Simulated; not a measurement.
All-electron atom: neutral radon in [Rn] (the NIST ground configuration).

All-electron calculation, scalar-relativistic Kohn-Sham, HCTH/407, spin-polarised, spherical densities, point nucleus. Program: a radial shooting solver on a logarithmic mesh with Libxc functionals.

Energy parts (hartree):
| part | energy |
|---|---|
| total | -23569.4180 |
| kinetic | 27045.6868 |
| electron-nucleus | -59148.9354 |
| Hartree | 8966.6722 |
| exchange-correlation | -432.8416 |

Orbitals (lengths in bohr, moments of r in powers of bohr; r(90%) holds 90 % of the orbital's charge):
| orbital | occ. | eigenvalue (hartree) | r(90%) |
|---|---|---|---|
| 1s | 2 | -3624.528 | 0.0277 |
| 2s | 2 | -660.5231 | 0.0985 |
| 2p | 6 | -560.0828 | 0.0947 |
| 3s | 2 | -162.1175 | 0.239 |
| 3p | 6 | -133.7217 | 0.248 |
| 3d | 10 | -106.5872 | 0.233 |
| 4s | 2 | -38.70294 | 0.510 |
| 4p | 6 | -29.40144 | 0.551 |
| 4d | 10 | -19.20528 | 0.591 |
| 4f | 14 | -8.07634 | 0.637 |
| 5s | 2 | -7.46052 | 1.09 |
| 5p | 6 | -4.73966 | 1.24 |
| 5d | 10 | -1.73428 | 1.58 |
| 6s | 2 | -0.81457 | 2.68 |
| 6p | 6 | -0.28861 | 3.69 |

The highest occupied level is 6p at -7.854 eV. The density falls to 0.001 e/bohr^3 at r = 4.57 bohr. Summed over all electrons, <r^2> = 75.71 bohr^2, which gives a Langevin (diamagnetic) susceptibility term of -60 x 10^-6 cm^3/mol.

The run behind this took 0.38 s (wall time) on one thread (processor not recorded).
